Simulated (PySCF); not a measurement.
Cards and structures have been mixed up. Pair them.

Structures:
1. `CC[NH][Ge]([Cl])([Cl])[Cl]`
2. `C=C(Br)Br`
3. `F[Si@H](CCl)O[SiH3]`
4. `[F][Hg][F]`
5. `CN([Si@H](NC)N=C)C`
6. `C=CC1=C(C)[P@]1(=O)C(C)=O`

Card P (geometry PBE0-D3(BJ)/def2-SVP):
- Rotational constants A, B, C: 1.375, 0.869, 0.772 GHz
- Static isotropic polarisability (PBE0/def2-SVPD): 116.0 au
- Lowest triplet excitation (Tamm–Dancoff) (TDA PBE0/def2-SVPD): 3.02 eV
- Isotropic shieldings of nuclei other than C and H, by class (GIAO B3LYP/pcSseg-1): -425 (1 O), 258 (1 O), 398 (1 P) ppm
- 13C chemical shifts (computed TMS as zero) by class (GIAO B3LYP/pcSseg-1): 223.2 (1 C), 158.1 (1 C), 154.6 (1 C), 137.2 (1 C), 130.0 (1 C), 37.6 (1 C), 13.9 (1 C) ppm
- HOMO energy (PBE0/def2-SVPD): -7.16 eV
- Lowest singlet excitation (TDDFT PBE0/def2-SVPD): 3.58 eV (347 nm, f = 0.000)

Card Q (geometry PBE0-D3(BJ)/def2-SVP):
- Rotational constants A, B, C: 1.705, 1.648, 0.902 GHz
- Static isotropic polarisability (CAM-B3LYP/def2-SVPD): 78.0 au
- Isotropic shieldings of nuclei other than C and H, by class (GIAO HF/pcSseg-2): 305 (1 O), 358 (1 F), 425 (1 Si), 428 (1 Si), 1004 (1 Cl) ppm
- Dipole moment (CAM-B3LYP/def2-SVPD): 0.82 D
- Lowest triplet excitation (Tamm–Dancoff) (TDA CAM-B3LYP/def2-SVPD): 6.12 eV
- 13C chemical shifts (computed TMS as zero) by class (GIAO HF/pcSseg-2): 27.6 (1 C) ppm
- Strongest line among the 10 lowest singlet transitions (TDDFT CAM-B3LYP/def2-SVPD): S9 at 8.71 eV (142 nm, f = 0.050)

Card R (geometry PBE0-D3(BJ)/def2-SVP):
- Rotational constants A, B, C: 1.843, 1.438, 0.873 GHz
- Static isotropic polarisability (CAM-B3LYP/def2-SVPD): 100.0 au
- Point group: C1
- Strongest line among the 10 lowest singlet transitions (TDDFT CAM-B3LYP/def2-SVPD): S3 at 6.05 eV (205 nm, f = 0.046)
- Isotropic shieldings of nuclei other than C and H, by class (GIAO PBE0/pcSseg-1): -174 (1 N), 227 (1 N), 241 (1 N), 370 (1 Si) ppm
- Vertical ionisation energy (ΔSCF CAM-B3LYP/def2-SVPD): 8.17 eV

Card S (geometry PBE0-D3(BJ)/def2-SVP):
- Rotational constants A, B, C: 6.074, 1.267, 1.048 GHz
- Static isotropic polarisability (B3LYP/def2-SVPD): 69.4 au
- Isotropic shieldings of nuclei other than C and H, by class (GIAO PBE0/pcSseg-1): 1727 (2 Br) ppm
- 13C chemical shifts (computed TMS as zero) by class (GIAO PBE0/pcSseg-1): 149.1 (1 C), 135.1 (1 C) ppm
- HOMO energy (B3LYP/def2-SVPD): -7.28 eV

Card T (geometry PBE0-D3(BJ)/def2-SVP):
- Rotational constant B (linear): 3.622 GHz
- Static isotropic polarisability (CAM-B3LYP/def2-SVPD): 28.2 au
- Lowest triplet excitation (Tamm–Dancoff) (TDA CAM-B3LYP/def2-SVPD): 5.48 eV
- Strongest line among the 10 lowest singlet transitions (TDDFT CAM-B3LYP/def2-SVPD): S6 at 8.26 eV (150 nm, f = 0.096)
- HOMO energy (CAM-B3LYP/def2-SVPD): -11.91 eV
- Point group: D∞h
- Vertical ionisation energy (ΔSCF CAM-B3LYP/def2-SVPD): 13.32 eV

Card U (geometry PBE0-D3(BJ)/def2-SVP):
- Rotational constants A, B, C: 1.220, 0.812, 0.778 GHz
- Static isotropic polarisability (B3LYP/def2-SVPD): 104.0 au
- Dipole moment (B3LYP/def2-SVPD): 2.89 D
- Strongest line among the 15 lowest singlet transitions (TDDFT B3LYP/def2-SVPD): S10 at 7.20 eV (172 nm, f = 0.080)
- Vertical ionisation energy (ΔSCF B3LYP/def2-SVPD): 9.56 eV
- Point group: C1
- HOMO energy (B3LYP/def2-SVPD): -7.51 eV

Species are written as SMILES; each is one conformer at its optimised geometry, gas phase (atoms past krypton carry core potentials, spin–orbit coupling is left out); the electronic structure was computed with PySCF and density fitting. NMR classes are plain means over equivalent atoms (diastereotopic ones count apart unless rotation or inversion swaps them), as if these changed places fast.

**Question.** Which card belongs to which structure?

**Answer.** P = 6, Q = 3, R = 5, S = 2, T = 4, U = 1. What ties each card to its structure:
- 1 (card U), C2H6Cl3GeN, monoisotopic mass 222.9 u, 7 heavy atoms: an asymmetric top with C = 0.778 GHz; polarisability 104.0 au for 108 electrons; dipole 2.89 D.
- 2 (card S), C2H2Br2, monoisotopic mass 183.9 u, 4 heavy atoms: 2 C in 2 classes; the least shielded carbon (149.1 ppm) is a fully substituted alkene carbon; an asymmetric top with C = 1.048 GHz; polarisability 69.4 au for 84 electrons. NMR values of atoms bound to Br lack the spin–orbit term that these neighbours bring.
- 3 (card Q), CH6ClFOSi2, monoisotopic mass 144.0 u, 6 heavy atoms: 1 C in 1 class; an asymmetric top with C = 0.902 GHz; polarisability 78.0 au for 74 electrons; dipole 0.82 D.
- 4 (card T), HgF2, monoisotopic mass 240.0 u, 3 heavy atoms: point group D∞h; a linear rotor with B = 3.622 GHz, the highest such constant on the cards; polarisability 28.2 au for 98 electrons.
- 5 (card R), C4H13N3Si, monoisotopic mass 131.1 u, 8 heavy atoms: an asymmetric top with C = 0.873 GHz; polarisability 100.0 au for 72 electrons.
- 6 (card P), C7H9O2P, monoisotopic mass 156.0 u, 10 heavy atoms: 7 C in 7 classes; the least shielded carbon (223.2 ppm) is a carbonyl carbon; an asymmetric top with C = 0.772 GHz, the lowest such constant on the cards; polarisability 116.0 au for 82 electrons.

Wall time of the runs: PBE0/pcSseg-1 NMR shielding (2 runs, 6 to 21 atoms), 9.3 to 64 s each; HF/pcSseg-2 NMR shielding (12 atoms), 39 s; B3LYP/pcSseg-1 NMR shielding (19 atoms), 45 s; TDDFT B3LYP/def2-SVPD (2 runs, 6 to 13 atoms), 52 s to 4.5 min each; PBE0-D3(BJ)/def2-SVP geometry optimisation (6 runs, 3 to 21 atoms), 8 s to 5.6 min each; TDDFT CAM-B3LYP/def2-SVPD (3 runs, 3 to 21 atoms), 15 s to 14 min each; TDDFT PBE0/def2-SVPD (19 atoms), 12 min. They ran on one thread of various AMD EPYC, Arm Neoverse and Intel Xeon processors (where recorded). The times give a sense of scale, and aren't a controlled comparison. Some hosts were shared with other jobs.
